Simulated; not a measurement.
Input (RPA@PBE/cc-pVTZ):

Input:
```yaml
crystal:
  periodic: [false, false, false]
  atoms:
    - {symbol: C, position_ang: [2.32003156, -0.21338363, 0.15870825]}
    - {symbol: C, position_ang: [0.97293156, -0.28716560, 0.14835701]}
    - {symbol: C, position_ang: [0.04644238, 0.73158387, -0.30132222]}
    - {symbol: C, position_ang: [-1.31808495, 0.71461345, -0.33571114]}
    - {symbol: C, position_ang: [-2.02881568, -0.52945280, 0.15751773]}
    - {symbol: H, position_ang: [2.93969569, -1.02943903, 0.51520037]}
    - {symbol: H, position_ang: [2.83639264, 0.67598779, -0.19364562]}
    - {symbol: H, position_ang: [0.53479063, -1.21220202, 0.51784304]}
    - {symbol: H, position_ang: [0.55952661, 1.63510270, -0.65962978]}
    - {symbol: H, position_ang: [-2.72121107, -0.25516495, 0.96475008]}
    - {symbol: H, position_ang: [-2.67244515, -0.92009068, -0.64211496]}
    - {symbol: H, position_ang: [-1.43177855, -1.39136554, 0.53229906]}
basis:
  gaussian:
    orbitals: cc-pVTZ
hamiltonian:
  xc: pbe
total_charge: -1
magnetization: {spin_polarized: false}
correlation: {method: rpa, electrons: outside_noble_gas}
```

End of the output:

```
WARN dft: RAYON_NUM_THREADS=4 ignored (pool sized by the plan → 4); use --threads N
Functional definition: PBE
integrals: 0.58 GiB planned
1409 factors; integrals over basis functions are off by at most 1.1e-3 eV
mean field: 1.52 GiB planned
mean field evaluation 1: about -5281.1979 eV, gradient 6.2e1 eV
mean field evaluation 2: about -5281.1864 eV, gradient 6.2e1 eV
mean field evaluation 4: about -5281.5765 eV, gradient 5.7e1 eV
mean field evaluation 8: about -5291.1039 eV, gradient 7.6e-1 eV
mean field evaluation 16: about -5291.1050 eV, gradient 1.4e-3 eV
mean field evaluation 32: about -5270.4767 eV, gradient 5.4e1 eV
mean field -5291.10500526 eV, -194.4445225036 hartree, gradient 2.2e-6 eV, S^2 0.000000; 0 other end points of the search recorded, 0 dependent functions left out
5 core orbitals not correlated
reference -5260.03561762 eV, -193.3027435675 hartree; 14, 14 occupied and 229, 229 virtual orbitals, 1409 factors
Total energy: -5297.79720592 eV, -194.6904563417 hartree
```
